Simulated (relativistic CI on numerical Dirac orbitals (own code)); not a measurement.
Electric-dipole transitions in Lv LXVIII

These numbers are calculated, not measured: Dirac-Coulomb-Breit CI, KLI orbitals optimised for each configuration, model QED, unscaled Slater integrals (own radial code, finite nucleus).

Configurations in the expansion (outside the closed core [Ar] 3d10): 4s2 4p6 4d10 4f3, 4s2 4p6 4d9 4f4, 4s2 4p6 4d10 4f2 5s, 4s2 4p5 4d10 4f4, 4s2 4p6 4d10 4f 5s2, 4s2 4p6 4d10 4f2 5p, 4s2 4p6 4d9 4f3 5s, 4s 4p6 4d10 4f4, 4s2 4p6 4d10 4f 5s 5p, 4s2 4p6 4d9 4f2 5s2, 4s2 4p6 4d10 4f2 5d, 4s2 4p6 4d10 4f2 6s, 4s 4p6 4d10 4f2 5s2. Levels of other configurations are missing.

```tsv
λ vac (nm)	Lower	Upper	A (s⁻¹)	E lower (eV)	E upper (eV)
2.3266	4s2 4p6 4d10 4f3 4I°_9/2 [1]	4s2 4p6 4d9 4f4 6H_11/2 [153]	1.67e+11	0.000	532.908
2.3299	4s2 4p6 4d10 4f3 4I°_9/2 [1]	4s2 4p6 4d9 4f4 4G_11/2 [152]	2.08e+10	0.000	532.150
2.3312	4s2 4p6 4d10 4f3 4I°_9/2 [1]	4s2 4p6 4d9 4f4 4K_11/2 [151]	6.24e+12	0.000	531.857
2.3477	4s2 4p6 4d10 4f3 4I°_9/2 [1]	4s2 4p6 4d9 4f4 2G_9/2 [147]	4.25e+10	0.000	528.106
2.3504	4s2 4p6 4d10 4f3 4I°_9/2 [1]	4s2 4p6 4d9 4f4 2H_11/2 [146]	2.42e+11	0.000	527.507
2.3576	4s2 4p6 4d10 4f3 4I°_9/2 [1]	4s2 4p6 4d9 4f4 2F_7/2 [142]	3.32e+10	0.000	525.901
2.3611	4s2 4p6 4d10 4f3 2F°_5/2 [3]	4s2 4p6 4d9 4f4 4F_7/2 [198]	5.30e+10	18.986	544.093
2.3662	4s2 4p6 4d10 4f3 2D°_3/2 [2]	4s2 4p6 4d9 4f4 6P_5/2 [163]	2.44e+10	11.443	535.426
2.3704	4s2 4p6 4d10 4f3 4I°_9/2 [1]	4s2 4p6 4d9 4f4 4I_9/2 [139]	3.25e+12	0.000	523.043
2.3716	4s2 4p6 4d10 4f3 4I°_9/2 [1]	4s2 4p6 4d9 4f4 2G_9/2 [137]	4.50e+11	0.000	522.787
2.3752	4s2 4p6 4d10 4f3 2D°_3/2 [2]	4s2 4p6 4d9 4f4 4G_5/2 [158]	2.43e+12	11.443	533.449
2.3759	4s2 4p6 4d10 4f3 2D°_3/2 [2]	4s2 4p6 4d9 4f4 4D_1/2 [156]	2.97e+12	11.443	533.288
2.3763	4s2 4p6 4d10 4f3 2F°_5/2 [3]	4s2 4p6 4d9 4f4 4H_7/2 [183]	3.10e+10	18.986	540.741
2.3832	4s2 4p6 4d10 4f3 4I°_9/2 [1]	4s2 4p6 4d9 4f4 2H_11/2 [134]	1.56e+10	0.000	520.247
2.3855	4s2 4p6 4d10 4f3 4I°_9/2 [1]	4s2 4p6 4d9 4f4 2G_9/2 [132]	2.84e+10	0.000	519.730
2.3910	4s2 4p6 4d10 4f3 4I°_9/2 [1]	4s2 4p6 4d9 4f4 2H_11/2 [130]	8.69e+10	0.000	518.550
2.3936	4s2 4p6 4d10 4f3 4I°_9/2 [1]	4s2 4p6 4d9 4f4 4H_7/2 [129]	2.39e+12	0.000	517.976
2.4031	4s2 4p6 4d10 4f3 2D°_3/2 [2]	4s2 4p6 4d9 4f4 4F_3/2 [145]	1.35e+12	11.443	527.373
2.4059	4s2 4p6 4d10 4f3 2D°_3/2 [2]	4s2 4p6 4d9 4f4 4D_5/2 [144]	7.72e+10	11.443	526.788
2.4081	4s2 4p6 4d10 4f3 2D°_3/2 [2]	4s2 4p6 4d9 4f4 2P_3/2 [143]	3.44e+11	11.443	526.313
2.4093	4s2 4p6 4d10 4f3 4I°_9/2 [1]	4s2 4p6 4d9 4f4 2G_7/2 [127]	3.67e+10	0.000	514.599
2.4100	4s2 4p6 4d10 4f3 2F°_5/2 [3]	4s2 4p6 4d9 4f4 4G_5/2 [158]	8.61e+11	18.986	533.449
2.4245	4s2 4p6 4d10 4f3 4I°_9/2 [1]	4s2 4p6 4d9 4f4 4F_7/2 [125]	6.94e+10	0.000	511.382
2.4272	4s2 4p6 4d10 4f3 4I°_9/2 [1]	4s2 4p6 4d9 4f4 2G_9/2 [124]	6.26e+10	0.000	510.818
2.4324	4s2 4p6 4d10 4f3 2D°_3/2 [2]	4s2 4p6 4d9 4f4 4P_1/2 [136]	1.95e+11	11.443	521.157
2.4329	4s2 4p6 4d10 4f3 2D°_3/2 [2]	4s2 4p6 4d9 4f4 2F_5/2 [135]	1.35e+11	11.443	521.062
2.4388	4s2 4p6 4d10 4f3 2F°_5/2 [3]	4s2 4p6 4d9 4f4 4F_3/2 [145]	5.83e+11	18.986	527.373
2.4439	4s2 4p6 4d10 4f3 2F°_5/2 [3]	4s2 4p6 4d9 4f4 2P_3/2 [143]	1.47e+11	18.986	526.313
2.4459	4s2 4p6 4d10 4f3 2F°_5/2 [3]	4s2 4p6 4d9 4f4 2F_7/2 [142]	3.17e+10	18.986	525.901
2.4568	4s2 4p6 4d10 4f3 2D°_3/2 [2]	4s2 4p6 4d9 4f4 2D_3/2 [128]	8.80e+10	11.443	516.100
2.4576	4s2 4p6 4d10 4f3 4I°_9/2 [1]	4s2 4p6 4d9 4f4 2G_9/2 [115]	1.69e+10	0.000	504.499
2.4847	4s2 4p6 4d10 4f3 2F°_5/2 [3]	4s2 4p6 4d9 4f4 4H_7/2 [129]	1.10e+11	18.986	517.976
2.4941	4s2 4p6 4d10 4f3 2F°_5/2 [3]	4s2 4p6 4d9 4f4 2D_3/2 [128]	3.97e+10	18.986	516.100
2.5345	4s2 4p6 4d10 4f3 4I°_11/2 [4]	4s2 4p6 4d9 4f4 4I_13/2 [181]	1.31e+10	51.312	540.492
2.5611	4s2 4p6 4d10 4f3 2F°_5/2 [3]	4s2 4p6 4d9 4f4 2F_7/2 [114]	1.63e+10	18.986	503.101
2.5662	4s2 4p6 4d10 4f3 2G°_9/2 [5]	4s2 4p6 4d9 4f4 4K_11/2 [178]	1.53e+10	56.810	539.946
2.8740	4s2 4p6 4d10 4f3 4I°_11/2 [4]	4s2 4p6 4d9 4f4 2I_13/2 [65]	1.10e+10	51.312	482.717
2.9055	4s2 4p6 4d10 4f3 4I°_13/2 [18]	4s2 4p6 4d9 4f4 4I_15/2 [157]	1.62e+10	106.629	533.351
2.9186	4s2 4p6 4d10 4f3 4I°_9/2 [1]	4s2 4p6 4d9 4f4 4H_9/2 [42]	1.29e+10	0.000	424.808
2.9195	4s2 4p6 4d10 4f3 2L°_15/2 [10]	4s2 4p6 4d9 4f4 2L_17/2 [88]	1.10e+10	65.946	490.615
2.9215	4s2 4p6 4d10 4f3 2K°_13/2 [6]	4s2 4p6 4d9 4f4 4L_15/2 [70]	1.05e+10	61.076	485.468
2.9434	4s2 4p6 4d10 4f3 4I°_11/2 [4]	4s2 4p6 4d9 4f4 6I_11/2 [54]	9.47e+09	51.312	472.538
2.9441	4s2 4p6 4d10 4f3 4I°_15/2 [20]	4s2 4p6 4d9 4f4 4L_17/2 [162]	1.45e+10	114.171	535.303
2.9676	4s2 4p6 4d10 4f3 2L°_17/2 [29]	4s2 4p6 4d9 4f4 4L_19/2 [191]	1.82e+10	124.358	542.156
2.9690	4s2 4p6 4d10 4f3 2L°_15/2 [10]	4s2 4p6 4d9 4f4 4L_17/2 [67]	1.17e+10	65.946	483.540
```

Terms are leading LS components. Brackets give the number of a level in order of energy, since labels repeat. The list gives strong lines, with weight on those to low levels, without lines whose two gauges differ by over a factor of 2.5, among the lowest 200 of 2977 levels, so that lines to higher ones, which can be the strongest, are missing. Levels whose partners in the same complex of configurations lie outside the list can be far off, and so can their lines. Rates are taken at the computed energies, electric ones in the length gauge.

At this charge energies of transitions that change n are usually good to better than 1 %, and those within a shell (Δn = 0) to a few per cent.

LS names give the leading component of a level, which can be under half, so a name can repeat, a term be missing and a line seem to break the LS rules.

Run time: the run behind this took 1.4 s of wall time on one thread (processor not recorded).
